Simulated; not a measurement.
The numbers below are computed, except where a source is named.
Question: Species: No II. Configuration: [Rn] 5f13.5 6d1 7s0.5 (fractional occupations, a model configuration). Code: a radial shooting solver on a logarithmic mesh with Libxc functionals. Model: scalar-relativistic Kohn-Sham, PBE, spin-polarised, spherical densities, finite nucleus; open shells are filled with parallel spins first (spin-orbit coupling, left out, can overturn this in heavy ions); Fermi nuclear charge, rms radius 5.9 fm (estimated from 0.836 A^(1/3) + 0.57 fm). Some entries of the table are withheld. Estimate them.

orbital,occ.,eigenvalue (hartree),<r^2> (bohr^2),<r> (bohr)
1s up,1,-5510.468,0.0001927,0.01161
1s down,1,-5510.468,0.0001927,0.01161
2s up,1,-1073.891,0.002838,0.04870
2s down,1,-1073.891,0.002838,0.04870
2p up,3,-854.9958,0.002706,0.04691
2p down,3,-854.9953,0.002706,0.04691
3s up,1,-279.9119,0.01824,0.1261
3s down,1,-279.9091,0.01824,0.1261
3p up,3,-220.5276,0.02052,0.1329
3p down,3,-220.5246,0.02052,0.1329
3d up,5,-177.0291,0.01727,0.1216
3d down,5,-177.0266,0.01727,0.1216
4s up,1,-75.54803,0.08242,0.2703
4s down,1,-75.54598,0.08242,0.2703
4p up,3,-56.23719,0.09938,0.2959
4p down,3,-56.23547,0.09938,0.2959
4d up,5,-39.65743,0.1073,0.3056
4d down,5,-39.65545,0.1073,0.3056
4f up,7,-23.10828,0.1005,0.2945
4f down,7,-23.10537,0.1005,0.2945
5s up,1,-17.70010,0.3327,0.5456
5s down,1,-17.69159,0.3327,0.5455
5p up,3,-11.47115,0.4329,0.6210
5p down,3,-11.46073,0.4328,0.6210
5d up,5,-5.74041,0.5811,0.7153
5d down,5,-5.72866,0.5809,0.7152
6s up,1,-2.66767,1.617,1.202
6s down,1,-2.65251,1.612,1.200
6p up,3,-1.25602,(1),1.550
6p down,3,-1.23449,(2),1.542
5f up,7,-0.55242,1.332,1.038
5f down,6.5,-0.53728,1.313,1.033
7s up,0.5,-0.38626,12.54,3.338
7s down,0,-0.34506,12.30,3.309
6d up,1,-0.25217,10.20,2.920
6d down,0,-0.21443,9.750,2.857

Answer: 
(1) 6p up <r^2> (bohr^2): 2.717
(2) 6p down <r^2> (bohr^2): 2.689

The run behind this took 0.29 s of wall time on one thread (processor not recorded).
